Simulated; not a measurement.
## Nudged elastic band run: BrH6PSn

Input:

```yaml
crystal:
  periodic: [false, false, false]
  atoms:
    - { symbol: Sn, position_ang: [-0.451691, -0.254146, -2.09711] }
    - { symbol: Br, position_ang: [1.804081, -1.105363, -1.335114] }
    - { symbol: H, position_ang: [-0.510639, -0.580828, -3.776658] }
    - { symbol: H, position_ang: [-1.627042, -1.137201, -1.229339] }
    - { symbol: H, position_ang: [-0.476402, 1.421061, -1.769971] }
    - { symbol: H, position_ang: [1.296966, 1.044226, 2.211429] }
    - { symbol: P, position_ang: [0.016219, 0.444982, 2.065867] }
    - { symbol: H, position_ang: [-0.474062, 0.961001, 3.2981] }
    - { symbol: H, position_ang: [0.422669, -0.793933, 2.632798] }
basis:
  gaussian: { orbitals: def2-mTZVP }
hamiltonian:
  xc: b3lyp
neb:
  order_check: false
  images: 5
  f_tol: 0.05
  max_iterations: 58
  final_atoms:
    - { symbol: Sn, position_ang: [-1.23894846, 0.00321999, -1.24850807] }
    - { symbol: Br, position_ang: [4.05964432, 0.41024218, 1.38935998] }
    - { symbol: H, position_ang: [-0.63737829, -1.17901265, -2.33321873] }
    - { symbol: H, position_ang: [-2.89512362, -0.29578033, -0.91319163] }
    - { symbol: H, position_ang: [-1.04987675, 1.56928231, -1.91793941] }
    - { symbol: H, position_ang: [2.62960877, 0.22179067, 1.1755332] }
    - { symbol: P, position_ang: [0.17594201, -0.10742218, 0.86050986] }
    - { symbol: H, position_ang: [-0.6775472, 0.70835943, 1.65067092] }
    - { symbol: H, position_ang: [-0.36622177, -1.33088042, 1.3367859] }
  initial_path:
    images:
      - { positions_ang: [[-0.451691, -0.254146, -2.09711], [1.804081, -1.105363, -1.335114], [-0.510639, -0.580828, -3.776658], [-1.627042, -1.137201, -1.229339], [-0.476402, 1.421061, -1.769971], [1.296966, 1.044226, 2.211429], [0.016219, 0.444982, 2.065867], [-0.474062, 0.961001, 3.2981], [0.422669, -0.793933, 2.632798]] }
      - { positions_ang: [[-0.50542962, -0.18389983, -1.80110111], [1.99671247, -0.73017491, -1.13987986], [-0.40136388, -0.85345912, -3.22716669], [-1.85699148, -0.82091719, -1.14194001], [-0.44125865, 1.425827, -1.84105007], [1.45148764, 0.88317025, 1.82810235], [0.0250346, 0.38327124, 1.90072815], [-0.63505512, 0.7820446, 3.04070603], [0.36696305, -0.88606303, 2.38160322]] }
      - { positions_ang: [[-0.55916823, -0.11365365, -1.50509223], [2.18934393, -0.35498682, -0.94464572], [-0.29208877, -1.12609025, -2.67767538], [-2.08694095, -0.50463339, -1.05454103], [-0.4061153, 1.43059299, -1.91212915], [1.60600927, 0.72211451, 1.44477569], [0.0338502, 0.32156048, 1.7355893], [-0.79604824, 0.6030882, 2.78331206], [0.3112571, -0.97819306, 2.13040844]] }
      - { positions_ang: [[-0.61290685, -0.04340748, -1.20908334], [2.3819754, 0.02020127, -0.74941158], [-0.18281365, -1.39872137, -2.12818407], [-2.31689043, -0.18834958, -0.96714204], [-0.37097195, 1.43535899, -1.98320822], [1.76053091, 0.56105876, 1.06144904], [0.0426658, 0.25984972, 1.57045046], [-0.95704137, 0.4241318, 2.52591809], [0.25555115, -1.07032309, 1.87921366]] }
      - { positions_ang: [[-0.82158739, -0.02786499, -1.22222492], [2.94119837, 0.15021491, -0.03648772], [-0.3343352, -1.32548513, -2.19652895], [-2.50963483, -0.22415983, -0.94915857], [-0.59727355, 1.4800001, -1.96145195], [2.05022353, 0.4479694, 1.09947709], [0.0870912, 0.13742575, 1.33380359], [-0.86387664, 0.51887434, 2.23416903], [0.04829351, -1.15717553, 1.69840441]] }
      - { positions_ang: [[-1.03026792, -0.0123225, -1.23536649], [3.50042135, 0.28022854, 0.67643613], [-0.48585675, -1.25224889, -2.26487384], [-2.70237923, -0.25997008, -0.9311751], [-0.82357515, 1.5246412, -1.93969568], [2.33991615, 0.33488003, 1.13750514], [0.1315166, 0.01500178, 1.09715672], [-0.77071192, 0.61361689, 1.94241997], [-0.15896413, -1.24402798, 1.51759515]] }
      - { positions_ang: [[-1.23894846, 0.00321999, -1.24850807], [4.05964432, 0.41024218, 1.38935998], [-0.63737829, -1.17901265, -2.33321873], [-2.89512362, -0.29578033, -0.91319163], [-1.04987675, 1.56928231, -1.91793941], [2.62960877, 0.22179067, 1.1755332], [0.17594201, -0.10742218, 0.86050986], [-0.6775472, 0.70835943, 1.65067092], [-0.36622177, -1.33088042, 1.3367859]] }
```

Launched with:

```bash
$ dft run input.yaml --threads 2 --pin off --max-ram 3072MiB --backend cpu --events-out ev --progress --plain --runs-dir out
```

Output, in part (warnings, iteration lines, the closing report on the highest movable image, with atoms numbered from 0):

```
NEB end point (image 0): max|allowed force component| = 1.943e-2 eV/Å (the criterion of neb.relax_end_points is 1.000e-2)
NEB end point (image 6): max|allowed force component| = 2.250e-2 eV/Å (the criterion of neb.relax_end_points is 1.000e-2)
NEB iter   1: max|band force component| = 7.379e0 eV/Å  barrier→ = 2.2725 eV  barrier← = 1.5507 eV  Δτ_max = 0.2000 Å  (169 SCF iters)
NEB iter   2: max|band force component| = 2.470e0 eV/Å  barrier→ = 1.8075 eV  barrier← = 1.0857 eV  Δτ_max = 0.2000 Å  (140 SCF iters)
NEB iter   3: max|band force component| = 9.337e-1 eV/Å  barrier→ = 1.6132 eV  barrier← = 0.8915 eV  Δτ_max = 0.1998 Å  (135 SCF iters)
NEB iter   4: max|band force component| = 7.600e-1 eV/Å  barrier→ = 1.5030 eV  barrier← = 0.7812 eV  Δτ_max = 0.2000 Å  (140 SCF iters)
NEB iter   5: max|band force component| = 2.038e0 eV/Å  barrier→ = 1.5334 eV  barrier← = 0.8116 eV  Δτ_max = 0.0998 Å  (137 SCF iters)
NEB iter   6: max|band force component| = 4.719e-1 eV/Å  barrier→ = 1.4153 eV  barrier← = 0.6935 eV  CI = image 3  Δτ_max = 0.1982 Å  (136 SCF iters)
NEB iter   7: max|band force component| = 1.814e-1 eV/Å  barrier→ = 1.4275 eV  barrier← = 0.7058 eV  CI = image 3  Δτ_max = 0.1325 Å  (136 SCF iters)
NEB iter   8: max|band force component| = 3.179e-1 eV/Å  barrier→ = 1.4361 eV  barrier← = 0.7143 eV  CI = image 3  Δτ_max = 0.0652 Å  (138 SCF iters)
NEB iter   9: max|band force component| = 1.039e-1 eV/Å  barrier→ = 1.4281 eV  barrier← = 0.7063 eV  CI = image 3  Δτ_max = 0.0724 Å  (142 SCF iters)
NEB iter  10: max|band force component| = 1.084e-1 eV/Å  barrier→ = 1.4270 eV  barrier← = 0.7052 eV  CI = image 3  Δτ_max = 0.0362 Å  (132 SCF iters)
NEB iter  11: max|band force component| = 6.415e-2 eV/Å  barrier→ = 1.4262 eV  barrier← = 0.7044 eV  CI = image 3  Δτ_max = 0.0361 Å  (140 SCF iters)
NEB iter  12: max|band force component| = 6.410e-2 eV/Å  barrier→ = 1.4260 eV  barrier← = 0.7042 eV  CI = image 3  Δτ_max = 0.0181 Å  (133 SCF iters)
NEB iter  13: max|band force component| = 6.222e-2 eV/Å  barrier→ = 1.4259 eV  barrier← = 0.7041 eV  CI = image 3  Δτ_max = 0.0181 Å  (123 SCF iters)
NEB iter  14: max|band force component| = 2.363e-2 eV/Å  barrier→ = 1.4257 eV  barrier← = 0.7039 eV  CI = image 3  Δτ_max = 0.0000 Å  (249 SCF iters)
Total energy: -85266.60824346 eV, -3133.4900571642 hartree
Atom 0 at    -0.749777    -0.027061    -1.150734 Å, force     0.005296    -0.001646     0.017320 eV/Å
Atom 1 at     2.698898     0.181944    -0.597299 Å, force    -0.000457    -0.003285    -0.004284 eV/Å
Atom 2 at    -0.184654    -1.467605    -1.841716 Å, force     0.001940    -0.008510    -0.007306 eV/Å
Atom 3 at    -2.457541    -0.115835    -0.908684 Å, force    -0.008434     0.000809    -0.000473 eV/Å
Atom 4 at    -0.338180     1.463335    -1.844701 Å, force     0.003367     0.008597    -0.004099 eV/Å
Atom 5 at     1.462524     0.559765     1.055180 Å, force     0.008579     0.005768     0.006808 eV/Å
Atom 6 at     0.089471     0.058846     1.279227 Å, force    -0.010868    -0.001684    -0.013069 eV/Å
Atom 7 at    -0.782681     0.599974     2.259723 Å, force    -0.006429     0.002835     0.004349 eV/Å
Atom 8 at     0.262040    -1.253563     1.749006 Å, force     0.007006    -0.002883     0.000755 eV/Å
Dipole moment:    -1.438489    -0.088163     0.571800 e Å
```

The forces met the threshold. A vibrational analysis at the climbing image gives one clearly imaginary mode, 466i cm⁻¹: a first-order saddle point. The orbitals stay closed-shell, which can raise the energy where a bond breaks towards radicals; this wasn't checked here.

Final band (atoms are numbered from 1 in the order of the input):

```json
{"image": "0", "path coordinate (Å)": "0.00", "energy (eV)": "0.00", "Sn1–Br2 (Å)": "2.53", "H6–P7 (Å)": "1.42", "Sn1–P7 (Å)": "4.25"}
{"image": "1", "path coordinate (Å)": "1.54", "energy (eV)": "0.06", "Sn1–Br2 (Å)": "2.53", "H6–P7 (Å)": "1.42", "Sn1–P7 (Å)": "3.88"}
{"image": "2", "path coordinate (Å)": "3.08", "energy (eV)": "0.78", "Sn1–Br2 (Å)": "2.68", "H6–P7 (Å)": "1.41", "Sn1–P7 (Å)": "3.04"}
{"image": "3", "path coordinate (Å)": "4.61", "energy (eV)": "1.43", "Sn1–Br2 (Å)": "3.50", "H6–P7 (Å)": "1.48", "Sn1–P7 (Å)": "2.57"}
{"image": "4", "path coordinate (Å)": "5.85", "energy (eV)": "0.81", "Sn1–Br2 (Å)": "4.23", "H6–P7 (Å)": "2.30", "Sn1–P7 (Å)": "2.55"}
{"image": "5", "path coordinate (Å)": "7.09", "energy (eV)": "0.74", "Sn1–Br2 (Å)": "5.20", "H6–P7 (Å)": "2.49", "Sn1–P7 (Å)": "2.54"}
{"image": "6", "path coordinate (Å)": "8.33", "energy (eV)": "0.72", "Sn1–Br2 (Å)": "5.93", "H6–P7 (Å)": "2.50", "Sn1–P7 (Å)": "2.54"}
```

Time of the run: 4.4 min on 2 threads of AMD EPYC 7R13 Processor (Zen 3) (shared host), peak memory 0.32 GiB.
